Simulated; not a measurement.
Input:

Input:
```yaml
crystal:
  periodic: [false, false, false]
  atoms:
    - {symbol: Si, position_ang: [-0.24911664, -0.34554293, 0.47556201]}
    - {symbol: H, position_ang: [-1.03104073, -1.22405466, -0.56426854]}
    - {symbol: F, position_ang: [0.50207486, 0.67351730, -0.67706661]}
basis:
  gaussian:
    orbitals: def2-TZVPD
hamiltonian:
  xc: {name: wB97X}
total_charge: -1
magnetization: {spin_polarized: true, initial_magnetization: 1}
```

Task: What final total energy does it print?

Result: -389.98045 Eh (wB97X/def2-TZVPD). The basis has 92 functions.
